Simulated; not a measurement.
Task: Valence configurations of No I (all share [Rn]). All-electron calculation, Dirac Kohn-Sham, PBEsol, spin-unpolarised, spherical densities, point nucleus; open shells are shared between the two j in proportion to 2j + 1. Program: a radial shooting solver on a logarithmic mesh with Libxc functionals. Order these by energy: 5f14 7s2; 5f13 7s2 7p1; 5f14 6d1 7p1; 5f14 6d1 7s1; 5f12 6d2 7s1 7p1; 5f14 7s1 7p1; 5f14 6d1 7s0.5 7p0.5; 5f14 6d0.5 7s1.5; 5f14 7s1.5 7p0.5; 5f12 6d3 7s1.

Result: From the lowest, in eV above it: 5f14 7s2 0.000; 5f14 7s1.5 7p0.5 1.711; 5f14 6d0.5 7s1.5 1.932; 5f14 7s1 7p1 3.502; 5f14 6d1 7s1 3.861; 5f14 6d1 7s0.5 7p0.5 5.555; 5f14 6d1 7p1 7.302; 5f13 7s2 7p1 7.992; 5f12 6d3 7s1 21.831; 5f12 6d2 7s1 7p1 23.040. NIST lists [Rn] 5f14 7s2 as the ground configuration; this level of theory agrees among the configurations tried. The energies are those of spherical spin-averaged densities, not of single terms.

Run times: 10 timed runs behind this took 0.23 to 0.29 s of wall time each (median 0.25 s), on one thread (processor not recorded).
